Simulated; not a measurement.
Isolated molecules relaxed with PBE0-D4/def2-TZVP; ΔE leaves out vibrations. CCSD(T)/CBS adds triple-zeta CCSD(T) − MP2 to the extrapolated MP2 energy (def2 sets, frozen cores). This one scheme is used for every species. Functionals use def2-TZVPP. B3LYP here is the variant with VWN-RPA as its local correlation; programs differ in this. HSE06 is defined as in plane-wave codes. Triplets are unrestricted, without spin–orbit coupling. Each species was taken in one conformer, which may not be the lowest.

Reaction (formal loss of a carbene): `BN(C)[SiH2]C` → `BN(C)[SiH3]` + `[CH2]` (triplet)

| level | ΔE (eV) | difference from CCSD(T)/CBS |
| --- | --- | --- |
| LDA (SPW92) | 5.74 | 0.74 |
| PBE-D4 | 5.06 | 0.06 |
| revPBE-D4 | 4.92 | -0.08 |
| BLYP-D4 | 4.90 | -0.10 |
| r2SCAN-D4 | 4.79 | -0.21 |
| B97M-V | 5.03 | 0.03 |
| PBE0-D4 | 4.98 | -0.02 |
| B3LYP-D4 | 4.91 | -0.09 |
| r2SCANh-D4 | 4.77 | -0.23 |
| HSE06-D4 | 4.98 | -0.02 |
| BHLYP-D4 | 4.79 | -0.21 |
| CAM-B3LYP-D4 | 4.95 | -0.05 |
| ωB97X-V | 5.09 | 0.09 |
| ωB97M-V | 5.03 | 0.03 |
| PBE-QIDH | 4.96 | -0.04 |
| PBE | 4.99 | -0.01 |
| BLYP | 4.75 | -0.25 |
| PBE0 | 4.91 | -0.09 |
| B3LYP | 4.79 | -0.21 |
| r2SCANh | 4.75 | -0.25 |
| r2SCAN0 | 4.72 | -0.28 |
| HSE06 | 4.92 | -0.08 |
| BHLYP | 4.70 | -0.30 |
| CAM-B3LYP | 4.89 | -0.11 |
| LC-ωPBE | 4.88 | -0.12 |
| RPA@PBE/def2-TZVPP | 4.76 | -0.24 |
| HF/def2-SVP | 3.42 | -1.58 |
| MP2/def2-SVP | 4.81 | -0.19 |
| CCSD/def2-SVP | 4.61 | -0.39 |
| CCSD(T)/def2-SVP | 4.69 | -0.31 |
| HF/def2-TZVPP | 3.40 | -1.60 |
| MP2/def2-TZVPP | 5.02 | 0.02 |
| SCS-MP2/def2-TZVPP | 4.99 | -0.01 |
| CCSD/def2-TZVPP | 4.75 | -0.25 |
| CCSD(T)/def2-TZVPP | 4.87 | -0.13 |
| HF/def2-QZVPP | 3.41 | -1.59 |
| MP2/def2-QZVPP | 5.09 | 0.09 |
| SCS-MP2/def2-QZVPP | 5.08 | 0.08 |
| HF/CBS(def2) | 3.41 | -1.59 |
| CCSD/CBS(def2) | 4.88 | -0.12 |
| CCSD(T)/CBS | 5.00 | 0 |

(1) What do rigid-rotor, harmonic-oscillator terms from PBE0-D4/def2-TZVP frequencies (298.15 K, 1 bar) make of the CCSD(T)/CBS value? (An estimate is asked.)

Largest T1 diagnostic among the species: 0.012.

Results:

(1) The program gave: ΔZPE = -0.32 eV, ΔH = +4.74 eV, ΔS = 156 J/(mol·K), ΔG = +4.26 eV. Open shells count their whole term as degenerate. Modes under 50 cm⁻¹ make the entropy rough.

The D4 term adds +0.12 eV with B3LYP and +0.07 eV with PBE0; it sums over pairs of atoms, weighted by their polarisabilities, and B3LYP, whose exchange is more repulsive, gets the larger term. At CCSD(T), def2-SVP lies −0.31 eV from the extrapolated value and def2-TZVPP −0.13 eV.

CCSD(T)/CBS has its own doubt, a few kJ/mol and more with outer-core shells, so smaller differences from it don't rank the levels.

Wall times of runs on species here (3 to 15 atoms): LC-wPBE/def2-TZVPP single point (2 runs), 0.55 to 2.8 s each; BHLYP-D4/def2-TZVPP single point (3 runs), 0.41 to 4.9 s each; r2SCANh-D4/def2-TZVPP single point (3 runs), 0.81 to 9 s each; B3LYP-D4/def2-TZVPP single point (3 runs), 0.66 to 8 s each; wB97M-V/def2-TZVPP single point (3 runs), 1.6 to 21 s each; CCSD(T)/def2-TZVPP single point (3 runs), 1 s to 13 min each. They ran on 2 to 4 threads of AMD EPYC 7R13 or Arm Neoverse V2 (where recorded). Some hosts were shared, so the times are rough. The program was a development build.
